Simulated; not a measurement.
The structure below was handed to an optimiser as a first guess. Cl3H5Si3 (intended: SMILES Cl[SiH2][SiH2][SiH](Cl)Cl), positions of Si3 and Cl5 exchanged.

```xyz
11

Cl    -2.4549     0.0833    -1.6027
Si    -1.8225     0.3234     0.3783
Si     3.4694    -0.7920    -0.4938
Si     1.6176     0.1449    -0.7675
Cl     0.1322    -0.7165     0.6576
Cl     1.8099     2.1985    -0.4091
H     -2.8213    -0.2536     1.2901
H     -1.6544     1.7551     0.6681
H     -0.0304    -2.1525     0.3877
H      0.6027    -0.5189     2.0364
H      1.1516    -0.0716    -2.1451
```
Charge 0, spin multiplicity 1.

The numbers are results of PBE0/def2-TZVP, restricted as run, not measurements.

The run did not converge; its last values are not results. Cause: geometry relaxation did not converge after 150 steps: max|allowed force component| = 4.10e-2 eV/Å (threshold 4.0e-3). Raise `relax.max_steps` over both its present limit and 150, loosen `relax.f_tol`, or start from a geometry closer to equilibrium. Where ….

It made 150 energy evaluations.

Keys are those of the program.
